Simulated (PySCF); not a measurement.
Compound: C7H13P.
InChI=1S/C7H13P/c1-6(2)8(3)7-4-5-7/h7H,1,4-5H2,2-3H3

A linear-response calculation (PySCF, def2-SVPD basis, gas phase, vertical, core orbitals frozen in the response) gave these numbers; the functional is withheld.

Orbital energies (eV): HOMO-3 -9.92, HOMO-2 -9.69, HOMO-1 -8.91, HOMO -7.55, LUMO 1.13, LUMO+1 1.45, LUMO+2 1.55.

| state | E (eV) | f | main configurations (H = HOMO, L = LUMO) |
| --- | --- | --- | --- |
| S1 | 5.71 | 0.209 | H→L (93%) |
| S2 | 6.27 | 0.045 | H→L+1 (70%), H→L+2 (14%) |
| S3 | 6.65 | 0.018 | H→L+2 (68%), H→L+1 (10%), H→L+3 (9%) |
| S4 | 6.78 | 0.068 | H→L+3 (39%), H→L+7 (22%), H→L+5 (13%) |
| S5 | 7.02 | 0.232 | H-1→L (71%) |
| S6 | 7.21 | 0.045 | H→L+4 (80%) |

Triplets, Tamm–Dancoff:

```csv
state,E (eV),λ (nm),"main configurations (H = HOMO, L = LUMO)"
T1,4.05,306.4,"H→L (57%), H-1→L (27%)"
T2,5.30,234.1,"H-1→L (36%), H→L (23%), H→L+7 (12%)"
T3,5.48,226.4,"H→L+1 (27%), H→L+8 (25%), H→L+2 (22%)"
T4,6.13,202.2,"H→L+7 (19%), H-1→L (16%), H→L+3 (16%)"
```

Vertical ionisation energy by ΔSCF with the same functional: 8.18 eV. Mean static polarisability: 109.9 au.

Question: Name the functional.
A. CAM-B3LYP
B. HF
C. PBE
D. B3LYP

Answer: A. CAM-B3LYP is range-separated, 19% exact exchange at short range and 65% at long range (ω = 0.33 bohr⁻¹). In this run −ε(HOMO) = 7.55 eV differs from the ΔSCF value by -0.63 eV, and S1 differs from the orbital gap of 8.68 eV by -2.97 eV. The ratio −ε(HOMO)/IP is 0.92. Small neutral molecules mostly give 0.85 to 0.93 with CAM-B3LYP, 0.5 to 0.7 with PBE, 0.67 to 0.83 with B3LYP; with Hartree–Fock the ratio is 1 or more (Koopmans' value less the relaxation energy is the ΔSCF value). The other options: PBE, a GGA without exact exchange; HF, time-dependent Hartree–Fock, 100% exact exchange; B3LYP, a global hybrid with 20% exact exchange.

Method used: PySCF 2.14.0, density-fitted response routines, TDDFT CAM-B3LYP/def2-SVPD, vertical, gas phase, core orbitals frozen in the response. Isolated species at its PBE0-D3(BJ)/def2-SVP geometry (one conformer only).

Conformer computed: `[CH2:1]=[C:2]([CH3:3])[P:4]([CH3:5])[CH:6]1[CH2:7][CH2:8]1`: C1–C2–P4–C5 -19°, C2–P4–C6–C7 -96°.

Run time: the TDDFT CAM-B3LYP/def2-SVPD run behind this (21 atoms in its input) took 2.9 min (wall time) on one thread of Arm Neoverse V1, with a peak memory of 1.4 GiB. The host was shared, so the time is rough.
